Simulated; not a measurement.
Ideal-gas functions of CH5BOSi, SMILES `[SiH3]C1BO1` at 800 K and 1 bar, from a frequency run at PBE0-D4/def2-TZVP.

Molar mass 71.95 g/mol, point group C1 (symmetry number 1), electronic degeneracy 1, moments of inertia 28.273, 139.911, 145.63 u Å². Harmonic wavenumbers (cm⁻¹, unscaled): 126, 219, 230, 566, 631, 700, 721, 819, 891, 924, 935, 954, 989, 1139, 1231, 1447, 2223, 2228, 2233, 2752, 3114.

Use S(trans) = R[1.5 ln M + 2.5 ln T − 1.1517]; rotational temperatures θ = 24.2544 K / I; S(rot) = R[ln(√π/σ · √(T³/θAθBθC)) + 1.5]; for each mode x = 1.438777 ν̃/T, S = R[x/(eˣ − 1) − ln(1 − e⁻ˣ)] and H = RT x/(eˣ − 1); 1 cm⁻¹ = 0.0119627 kJ/mol; R = 8.31446 J/(mol·K).

Task: By hand: the entropy, in J/(mol·K).

Result: Translation 182.7. Rotation: θ = 0.8579, 0.1734, 0.1665 K, giving 116.0. Vibration, mode by mode: 20.68, 16.11, 15.71, 8.52, 7.70, 6.93, 6.71, 5.81, 5.23, 4.99, 4.91, 4.78, 4.54, 3.67, 3.22, 2.37, 0.78, 0.77, 0.76, 0.35, 0.20, in all 124.7. Electronic 0.0. Sum 423.4 J/(mol·K).

Task: By hand: H − E and G − E in kJ/mol, counted from the electronic energy.

Result: Zero-point energy ½ × 25072 × 0.0119627 = 150.0; thermal vibration 53.4; translation, rotation and pV give 4 RT = 26.6. H − E = 230.0 kJ/mol, and G − E = 230.0 − 800 × 423.4/1000 = -108.7 kJ/mol.

Vibration gives 29 % of the entropy, 20.7 J/(mol·K) of it from the mode under 150 cm⁻¹: soft modes count most, and the harmonic formula is weakest for them. The sum counts one conformer and one mirror image; others add a mixing term.

Wall times of runs on this molecule (9 atoms): PBE0-D4/def2-TZVP relaxation, 29 s; PBE0-D4/def2-TZVP vibrational analysis, 2.2 min. They ran on 2 threads of Arm Neoverse V1. The hosts were shared, and the program was a development build.
